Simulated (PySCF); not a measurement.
## Ionisation energy along the 34-electron series

Calculated with PySCF 2.14 and a two-component X2C-1e Hamiltonian (Gaussian nucleus, no Breit or QED terms), each ion in its own even-tempered basis scaled to its charge; GMP2 freezes [Ne] and drops the highest virtual spinors. Values in eV. NIST values: (m) measured, (s) semi-empirical, (t) theoretical.

```json
{"ion": "Sg⁷²⁺", "configuration": "[Ar] 3d10 4s2 4p4", "GHF (screened spin-orbit)": "5581.0", "GMP2 (screened spin-orbit)": "5582.0", "NIST": "5590 ± 70 (t)"}
{"ion": "Bh⁷³⁺", "configuration": "[Ar] 3d10 4s2 4p4", "GHF (screened spin-orbit)": "5725.1", "GMP2 (screened spin-orbit)": "5726.0", "NIST": "5740 ± 90 (t)"}
{"ion": "Hs⁷⁴⁺", "configuration": "[Ar] 3d10 4s2 4p4", "GHF (screened spin-orbit)": "5874.2", "GMP2 (screened spin-orbit)": "5875.1", "NIST": "5880 ± 90 (t)"}
```

Between Z = 106 and Z = 108 the GMP2 (screened spin-orbit) value grows as Z to the power 2.74.
